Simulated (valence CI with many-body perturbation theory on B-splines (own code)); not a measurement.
**Energy levels of Cn⁹⁷⁺**

Method: configuration interaction combined with many-body perturbation theory (CI+MBPT): five valence electrons over a frozen Dirac-Fock core [Ne], a basis of 11 s, 11 p, 10 d, 8 f, 5 g, 2 h functions for each j, with the one-electron correlation potential Σ1, the two-electron term Σ2, the three-electron term Σ3, Breit, model QED; selected CI, second order for the rest, scaled by the run's own slope (own B-spline code, finite nucleus).

No measured spectrum was set against this ion. As an estimate, large intervals hold to a few tenths of a per cent, small ones and those within an open d or f shell to about a per cent. Among the levels kept, up to 4000 cm⁻¹ of a level comes from second order outside the variational space, and about a tenth of that is noise between levels of different J, which matters for small intervals. The start configuration was taken from a lighter ion of the sequence.

Levels 46 to 90 of 186, with energies above the lowest level, (3s^2 3p1/2^2 3p3/2) J=3/2. "Leading %" is the weight of the configuration and term that name the level; weights of strongly mixed levels are sums over their largest components and can fall short. In the jj column 3d3/2^4 stands for four electrons in 3d with j = 3/2. Lifetimes count E1, E2, E3, M1 and M2 decay at the calculated energies, and are blank where another channel may lead or the interval is too uncertain; long ones can be off by a factor of two.

| No. | Configuration | Term | J | E (eV) | Leading % | g | Lifetime | Second component | Leading jj |
| --- | --- | --- | --- | --- | --- | --- | --- | --- | --- |
| 46 | 3s 3p3 3d | 2P° | 3/2 | 4320.5 | 26 | 1.334 | 32.6 fs | 10 % 3s 3p3 3d 2D° | 3s 3p1/2^2 3p3/2 3d5/2 (78 %) |
| 47 | 3s2 3p 3d2 | 4G° | 5/2 | 4324.3 | 12 | 1.048 | 56.5 fs | 12 % 3s2 3p 3d2 2D° | 3s^2 3p1/2 3d3/2 3d5/2 (56 %) |
| 48 | 3s2 3p 3d2 | 4D° | 3/2 | 4327.5 | 43 | 1.112 | 126 fs | 18 % 3s2 3p 3d2 2D° | 3s^2 3p1/2 3d3/2 3d5/2 (96 %) |
| 49 | 3s2 3p 3d2 | 2H° | 9/2 | 4331.1 | 57 | 0.978 | 297 fs | 30 % 3s2 3p 3d2 2G° | 3s^2 3p1/2 3d3/2 3d5/2 (99 %) |
| 50 | 3s2 3p 3d2 | 4P° | 1/2 | 4335.1 | 41 | 1.596 | 249 fs | 24 % 3s2 3p 3d2 4D° | 3s^2 3p1/2 3d3/2 3d5/2 (83 %) |
| 51 | 3s2 3p 3d2 | 4D° | 5/2 | 4409.3 | 13 | 1.125 | 3.00 fs | 13 % 3s2 3p 3d2 4F° | 3s^2 3p1/2 3d3/2 3d5/2 (69 %) |
| 52 | 3s2 3p 3d2 | 2F° | 7/2 | 4410.6 | 41 | 1.088 | 3.44 fs | 24 % 3s2 3p 3d2 2G° | 3s^2 3p1/2 3d3/2 3d5/2 (81 %) |
| 53 | 3s2 3p 3d2 | 2P° | 3/2 | 4424.3 | 23 | 1.287 | 3.04 fs | 16 % 3s2 3p 3d2 4D° | 3s^2 3p1/2 3d3/2 3d5/2 (76 %) |
| 54 | 3s 3p2 3d2 | 4F | 7/2 | 4657.7 | 29 | 1.177 | 308 fs | 12 % 3s 3p2 3d2 6F | 3s 3p1/2^2 3d3/2 3d5/2 (100 %) |
| 55 | 3s 3p2 3d2 | 4F | 5/2 | 4663.1 | 25 | 1.147 | 297 fs | 13 % 3s 3p2 3d2 6G | 3s 3p1/2^2 3d3/2 3d5/2 (100 %) |
| 56 | 3s 3p2 3d2 | 4P | 3/2 | 4676.3 | 30 | 1.516 | 286 fs | 21 % 3s 3p2 3d2 6D | 3s 3p1/2^2 3d3/2 3d5/2 (100 %) |
| 57 | 3s 3p2 3d2 | 2G | 9/2 | 4685.4 | 32 | 1.131 | 287 fs | 14 % 3s 3p2 3d2 4F | 3s 3p1/2^2 3d3/2 3d5/2 (100 %) |
| 58 | 3s 3p2 3d2 | 2F | 5/2 | 4693.3 | 26 | 1.077 | 277 fs | 12 % 3s 3p2 3d2 4G | 3s 3p1/2^2 3d3/2 3d5/2 (100 %) |
| 59 | 3s 3p2 3d2 | 2G | 7/2 | 4701.9 | 35 | 0.920 | 277 fs | 21 % 3s 3p2 3d2 4H | 3s 3p1/2^2 3d3/2 3d5/2 (100 %) |
| 60 | 3s 3p2 3d2 | 2P | 3/2 | 4708.8 | 23 | 1.092 | 269 fs | 8 % 3s 3p2 3d2 4D | 3s 3p1/2^2 3d3/2 3d5/2 (99 %) |
| 61 | 3s 3p2 3d2 | 2P | 1/2 | 4719.3 | 34 | 1.284 | 257 fs | 20 % 3s 3p2 3d2 4D | 3s 3p1/2^2 3d3/2 3d5/2 (100 %) |
| 62 | 3s2 3p 3d2 | 4D° | 7/2 | 4885.0 | 41 | 1.225 | 140 fs | 27 % 3s2 3p 3d2 2F° | 3s^2 3p1/2 3d5/2^2 (99 %) |
| 63 | 3s2 3p 3d2 | 2G° | 9/2 | 4892.6 | 38 | 1.103 | 158 fs | 25 % 3s2 3p 3d2 4G° | 3s^2 3p1/2 3d5/2^2 (100 %) |
| 64 | 3s2 3p 3d2 | 2P° | 3/2 | 4904.8 | 30 | 1.286 | 132 fs | 24 % 3s2 3p 3d2 2D° | 3s^2 3p1/2 3d5/2^2 (99 %) |
| 65 | 3s2 3p 3d2 | 2F° | 5/2 | 4909.0 | 39 | 1.061 | 141 fs | 29 % 3s2 3p 3d2 2D° | 3s^2 3p1/2 3d5/2^2 (100 %) |
| 66 | 3s2 3p 3d2 | 2P° | 1/2 | 4951.7 | 70 | 0.614 | 125 fs | 21 % 3s2 3p 3d2 4D° | 3s^2 3p1/2 3d5/2^2 (99 %) |
| 67 | 3s 3p2 3d2 | 4F | 9/2 | 5224.5 | 36 | 1.252 | 160 fs | 13 % 3s 3p2 3d2 6D | 3s 3p1/2^2 3d5/2^2 (100 %) |
| 68 | 3s 3p2 3d2 | 4P | 5/2 | 5251.3 | 23 | 1.324 | 144 fs | 16 % 3s 3p2 3d2 2D | 3s 3p1/2^2 3d5/2^2 (100 %) |
| 69 | 3s 3p2 3d2 | 2F | 7/2 | 5263.9 | 27 | 1.076 | 151 fs | 11 % 3s 3p2 3d2 2G | 3s 3p1/2^2 3d5/2^2 (100 %) |
| 70 | 3s 3p2 3d2 | 2D | 3/2 | 5273.8 | 28 | 1.028 | 138 fs | 15 % 3s 3p2 3d2 4F | 3s 3p1/2^2 3d5/2^2 (100 %) |
| 71 | 3s 3p2 3d2 | 4P | 1/2 | 5304.3 | 42 | 1.942 | 124 fs | 20 % 3s 3p2 3d2 2S | 3s 3p1/2^2 3d5/2^2 (100 %) |
| 72 | 3s2 3p2 4s | 4P | 1/2 | 5905.7 | 45 | 1.978 | 2.14 fs | 33 % 3s2 3p2 4s 2S | 3s^2 3p1/2^2 4s (100 %) |
| 73 | 3s2 3p3 | 2P° | 3/2 | 5970.6 | 50 | 1.296 | 1.09 ps | 28 % 3s2 3p3 2D° | 3s^2 3p3/2^3 (99 %) |
| 74 | 3s2 3p2 4p | 2P° | 1/2 | 6049.5 | 48 | 0.638 | 5.70 fs | 37 % 3s2 3p2 4p 4D° | 3s^2 3p1/2^2 4p1/2 (100 %) |
| 75 | 3s 3p4 | 4P | 3/2 | 6266.2 | 65 | 1.449 | 17.7 fs | 16 % 3s 3p4 2D | 3s 3p1/2 3p3/2^3 (81 %) |
| 76 | 3s 3p4 | 2D | 5/2 | 6302.4 | 58 | 1.270 | 15.9 fs | 28 % 3s 3p4 4P | 3s 3p1/2 3p3/2^3 (85 %) |
| 77 | 3s 3p4 | 2P | 1/2 | 6329.4 | 38 | 1.494 | 12.0 fs | 21 % 3s2 3p2 3d 4P | 3s 3p1/2 3p3/2^3 (58 %) |
| 78 | 3s 3p4 | 2P | 3/2 | 6335.4 | 31 | 1.182 | 6.59 fs | 20 % 3s 3p4 4P | 3s 3p1/2 3p3/2^3 (70 %) |
| 79 | 3s2 3p2 3d | 2F | 7/2 | 6378.9 | 40 | 1.072 | 8.64 fs | 29 % 3s2 3p2 3d 2G | 3s^2 3p3/2^2 3d3/2 (99 %) |
| 80 | 3s2 3p2 3d | 2D | 5/2 | 6389.5 | 25 | 1.131 | 4.99 fs | 23 % 3s2 3p2 3d 4D | 3s^2 3p3/2^2 3d3/2 (85 %) |
| 81 | 3s2 3p2 3d | 4D | 3/2 | 6404.5 | 25 | 1.097 | 4.25 fs | 15 % 3s2 3p2 3d 4P | 3s^2 3p3/2^2 3d3/2 (77 %) |
| 82 | 3s2 3p2 3d | 4P | 1/2 | 6412.7 | 32 | 1.624 | 2.61 fs | 28 % 3s 3p4 2P | 3s^2 3p3/2^2 3d3/2 (58 %) |
| 83 | 3s2 3p2 3d | 2D | 3/2 | 6427.0 | 48 | 0.823 | 3.52 fs | 16 % 3s 3p4 2D | 3s^2 3p3/2^2 3d3/2 (74 %) |
| 84 | 3s 3p3 3d | 6D° | 3/2 | 6611.7 | 30 | 1.237 | 35.1 fs | 21 % 3s 3p3 3d 4D° | 3s 3p1/2 3p3/2^2 3d3/2 (88 %) |
| 85 | 3s 3p3 3d | 6D° | 1/2 | 6625.0 | 48 | 2.163 | 23.2 fs | 19 % 3s 3p3 3d 4D° | 3s 3p1/2 3p3/2^2 3d3/2 (98 %) |
| 86 | 3s 3p3 3d | 4F° | 5/2 | 6630.5 | 36 | 1.173 | 27.4 fs | 24 % 3s 3p3 3d 6D° | 3s 3p1/2 3p3/2^2 3d3/2 (97 %) |
| 87 | 3s 3p3 3d | 4G° | 7/2 | 6649.6 | 38 | 1.136 | 17.2 fs | 18 % 3s 3p3 3d 4F° | 3s 3p1/2 3p3/2^2 3d3/2 (99 %) |
| 88 | 3s 3p3 3d | 2G° | 9/2 | 6671.4 | 50 | 1.121 | 21.3 fs | 38 % 3s 3p3 3d 4G° | 3s 3p1/2 3p3/2^2 3d3/2 (99 %) |
| 89 | 3p5 | 2P° | 3/2 | 6677.6 | 25 | 1.083 | 11.5 fs | 18 % 3s 3p3 3d 4F° | 3s 3p1/2 3p3/2^2 3d3/2 (67 %) |
| 90 | 3s 3p3 3d | 4F° | 3/2 | 6690.3 | 28 | 1.025 | 7.84 fs | 19 % 3p5 2P° | 3s 3p1/2 3p3/2^2 3d3/2 (75 %) |

A run of the calculation behind this needed 2.8 min of wall time on one thread of Arm Neoverse V1. The host was shared, so the time is rough.
